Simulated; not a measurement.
Cartesian coordinates in Å:
```
O -0.831 -1.165 2.404
C -0.363 -0.782 1.406
N 0.179 -0.417 0.401
Ge -0.056 0.420 -1.212
H 1.157 0.003 -2.067
H -0.086 1.941 -0.932
```

The species carries charge 0 and has multiplicity 2.

Problem. List the ωB97M-V/def2-TZVPP orbital energies in eV. (Best estimate.)

Solution. The program gave: α occupied: -10867.44, -1363.23, -1211.00, -1210.96, -1210.94, -527.24, -395.18, -285.22, -175.02, -124.33, -124.26, -124.18, -37.16, -37.08, -37.03, -36.98, -36.96, -33.66, -28.84, -20.03, -16.97, -15.82, -15.75, -15.13, -12.94, -11.74, -10.82, -8.56. α empty: 1.81, 2.44, 2.95, 3.31, 4.30, 4.41, 5.80, 6.27. β occupied: -10867.40, -1363.22, -1210.95, -1210.94, -1210.92, -527.21, -395.16, -285.21, -174.97, -124.26, -124.20, -124.16, -37.09, -36.98, -36.97, -36.92, -36.90, -33.62, -28.75, -19.61, -16.88, -15.72, -15.64, -14.79, -12.66, -11.27, -10.72. β empty: -1.50, 2.00, 2.52, 3.22, 3.48, 4.46, 4.48, 5.89. ⟨S²⟩ = 0.752.

Wall-clock times of runs on this molecule (6 atoms): B97M-V/def2-TZVPP single point, 6.5 s; wB97M-V/def2-TZVPP single point, 10 s. They ran on 4 threads of Arm Neoverse V1. The hosts were shared, and the program was a development build.
